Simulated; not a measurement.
The numbers below are computed, except where a source is named.
Q: Species: Lv. Configuration: [Rn] 5f12.5 6d10 7s1.5 7p6 (fractional occupations, a model configuration). Level of theory: Dirac Kohn-Sham, BLYP, spin-unpolarised, spherical densities, finite nucleus; open shells are shared between the two j in proportion to 2j + 1; Fermi nuclear charge, rms radius 6.12 fm (estimated from 0.836 A^(1/3) + 0.57 fm) (a radial shooting solver on a logarithmic mesh with Libxc functionals). Some entries of the table are withheld. Estimate them.

orbital     occ.  eigenvalue (hartree)  r(max) (bohr)  <1/r> (bohr^-1)
1s1/2          2             -7754.735       0.004763            204.4
2s1/2          2             -1605.098        0.03223            55.60
2p1/2          2             -1571.077        0.02033            57.02
2p3/2          4             -1081.556        0.03314            30.00
3s1/2          2             -434.6177        0.09351            19.22
3p1/2          2                   (1)        0.08445            19.46
3p3/2          4                   (2)         0.1091            12.29
3d3/2          4             -267.6683        0.08220            12.19
3d5/2          6             -248.3193        0.08808            11.21
4s1/2          2             -127.2375         0.2075            8.119
4p1/2          2             -118.0381         0.2012            8.100
4p3/2          4             -83.68250         0.2460            5.672
4d3/2          4             -69.09399         0.2319            5.505
4d5/2          6             -63.78076         0.2431            5.155
4f5/2          6             -44.70021         0.1976            4.948
4f7/2          8             -43.11766         0.2023            4.818
5s1/2          2             -34.98793         0.4114            3.759
5p1/2          2             -30.74070         0.4132              (3)
5p3/2          4             -20.59244         0.4955              (4)
5d3/2          4             -14.32219         0.5086              (5)
5d5/2          6             -12.91528         0.5308              (6)
6s1/2          2              -7.45982         0.7977            1.727
6p1/2          2              -5.80890         0.8283            1.628
5f5/2    5.35714              -5.40410         0.5584            2.073
5f7/2    7.14286              -5.08037         0.5698            2.020
6p3/2          4              -3.38284          1.008            1.230
6d3/2          4              -1.36491          1.149            1.009
6d5/2          6              -1.13150          1.211           0.9433
7s1/2        1.5              -0.91796          1.688           0.7030
7p1/2          2              -0.49155          1.884           0.5995
7p3/2          4              -0.19526          2.512           0.4150

A: 
(1) 3p1/2 eigenvalue (hartree): -416.5227
(2) 3p3/2 eigenvalue (hartree): -297.4160
(3) 5p1/2 <1/r> (bohr^-1): 3.676
(4) 5p3/2 <1/r> (bohr^-1): 2.740
(5) 5d3/2 <1/r> (bohr^-1): 2.546
(6) 5d5/2 <1/r> (bohr^-1): 2.402

Timing: the run behind this needed 0.22 s (wall time) on one thread (processor not recorded).
